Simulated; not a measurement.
`[CH3][Al]([NH2])[Cl]` + `[SH][InH][SH]` → `[CH3][AlH][Cl]` + `[NH2][In]([SH])[SH]`  (redistribution)

Isolated molecules relaxed with PBE0-D4/def2-TZVP; ΔE leaves out vibrations. CCSD(T)/CBS is the MP2 limit (def2-TZVPP, def2-QZVPP) plus CCSD(T) − MP2 in def2-TZVPP, frozen cores. DFT in def2-TZVPP. B3LYP here is the variant with VWN-RPA as its local correlation; programs differ in this. Elements past krypton have def2 core potentials. For In outer-core shells are correlated without core-valence functions, which leaves a few kJ/mol of doubt a bond. Each species was taken in one conformer, which may not be the lowest.

Problem. Is it downhill or uphill in electronic energy at CCSD(T)/CBS, and by how much? (Estimate.)

Solution. Computed: Uphill: ΔE = +0.95 eV.

Problem. What do these levels give: revPBE-D4, B3LYP-D4, B2PLYP, PBE-QIDH, BLYP, r2SCAN, B3LYP, r2SCAN0, BHLYP, MP2/def2-TZVPP, SCS-MP2/def2-TZVPP, HF/def2-QZVPP? (Estimate.)

Solution. The calculation gave: revPBE-D4 0.97, B3LYP-D4 1.02, B2PLYP 1.00, PBE-QIDH 1.01, BLYP 0.98, r2SCAN 1.05, B3LYP 1.02, r2SCAN0 1.07, BHLYP 1.05, MP2/def2-TZVPP 0.96, SCS-MP2/def2-TZVPP 0.96, HF/def2-QZVPP 1.04 eV.

Largest T1 diagnostic among the species: 0.014.

In def2-TZVPP, CCSD(T) changes the Hartree–Fock value by −0.06 eV (the triples alone add −0.02 eV) and MP2 changes it by −0.08 eV. At CCSD(T), def2-SVP lies +0.03 eV from the extrapolated value and def2-TZVPP +0.03 eV.

Wall-clock times of runs on species here (6 to 9 atoms): revPBE-D4/def2-TZVPP single point (4 runs), 1.5 to 2.6 s each; CCSD(T)/def2-SVP single point (4 runs), 1.1 to 3.9 s each; MP2/def2-QZVPP single point (3 runs), 11 to 21 s each; PBE0-D4/def2-TZVP vibrational analysis (4 runs), 58 s to 2.3 min each. They ran on 2 to 4 threads of AMD EPYC 7R13 or AMD EPYC 7R43 (where recorded). Some hosts were shared, and the program was a development build.
